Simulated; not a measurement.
Md LX, configuration [Ar] 3d10 4s1.5 4p6 4d6 5d0.5 (fractional occupations, a model configuration). Method: scalar-relativistic Kohn-Sham, PBE, spin-polarised, spherical densities, finite nucleus; open shells are filled with parallel spins first (spin-orbit coupling, left out, can overturn this in heavy ions); Fermi nuclear charge, rms radius 5.89 fm (estimated from 0.836 A^(1/3) + 0.57 fm); computed with a radial shooting solver on a logarithmic mesh with Libxc functionals.

Unscreened Slater integrals over Kohn-Sham orbitals (eV). They are taken over the spin-up orbitals. Empty in this configuration: 5s.

integral    value
F0(5d,5d)  50.817
F2(5d,5d)  26.136
F4(5d,5d)  18.193
F0(5d,4d)  61.310
F2(5d,4d)  22.097
F4(5d,4d)  12.032
G0(5d,4d)  5.5214
G2(5d,4d)  6.9147
G4(5d,4d)  6.0571
F0(5d,4p)  61.131
F2(5d,4p)  21.900
G1(5d,4p)  5.0914
G3(5d,4p)  5.4300
F0(5d,4s)  62.015
G2(5d,4s)  5.8632
F0(5d,5s)  52.753
G2(5d,5s)  25.968
F0(4d,4d)  89.785
F2(4d,4d)  45.535
F4(4d,4d)  31.070
F0(4d,4p)  89.402
F2(4d,4p)  45.490
G1(4d,4p)  56.360
G3(4d,4p)  36.196
F0(4d,4s)  92.161
G2(4d,4s)  45.712
F0(4d,5s)  64.880
G2(4d,5s)  7.8293
F0(4p,4p)  89.323
F2(4p,4p)  46.191
F0(4p,4s)  91.980
G1(4p,4s)  60.859
F0(4p,5s)  64.811
G1(4p,5s)  6.9907
F0(4s,4s)  95.052
F0(4s,5s)  65.742
G0(4s,5s)  5.0748
F0(5s,5s)  55.139

Derived for the open shells (J is the average intra-shell exchange parameter used in DFT+U). 4d: Racah B = F2/49 - 5 F4/441 = 0.5770 eV, C = 35 F4/441 = 2.466 eV, C/B = 4.27, F4/F2 = 0.682, J = (F2 + F4)/14 = 5.472 eV. 5d: Racah B = F2/49 - 5 F4/441 = 0.3271 eV, C = 35 F4/441 = 1.444 eV, C/B = 4.41, F4/F2 = 0.696, J = (F2 + F4)/14 = 3.166 eV.

Cost: the run behind this took 0.2 s on one thread (processor not recorded).
